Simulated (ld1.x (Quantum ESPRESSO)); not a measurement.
# LDA (PZ) RRKJ dataset for radon (Rn), fully relativistic all-electron reference.

ld1.x (Quantum ESPRESSO) 7.5 input, shortened:

```
&input
   title='Rn', zed=86., rel=2, dft='PZ', iswitch=3,
   config='[Xe] 4f14 5d10 5f-2 6s2 6p3', rel_dist='average'
 /
 &inputp
   pseudotype=2, tm=.false., lloc=0,
   nlcc=.true., new_core_ps=.true., rcore=1.10
 /
4
6P  2  1   3.00   0.00  1.65  1.65  0.0
5D  3  2  10.00   0.00  1.30  1.30  0.0
5F  4  3  -2.00   0.40  1.75  1.75  0.0
6S  1  0   2.00   0.00  1.30  1.30  0.0
 &test
   configts(1)='5d10 6s2 6p3'
 /
```

Open shells are filled in proportion to 2j + 1 (rel_dist='average').

* Cutoffs needed: 140 Ry and 230 Ry (the cutoffs (Ry, on a coarse ladder) from which the occupation-weighted sum of valence levels, in a spherical-Bessel basis at the reference potential, stays within 10 and 1 mRy of its value at 400 Ry)
* Ghost test: ghost state, extra bound levels that the all-electron valence spectrum of the same l lacks: p1/2 at -3140.5 eV; a true bound ghost makes a file unfit for plane-wave use (spherical-Bessel basis up to 400 Ry, 20 bohr box)
* Largest excitation error: -221 meV (all-electron minus pseudo) for 5d9 6s2 6p6, out of 7 test configurations

The calculation behind this took 2.4 s of wall time on one thread (processor not recorded).
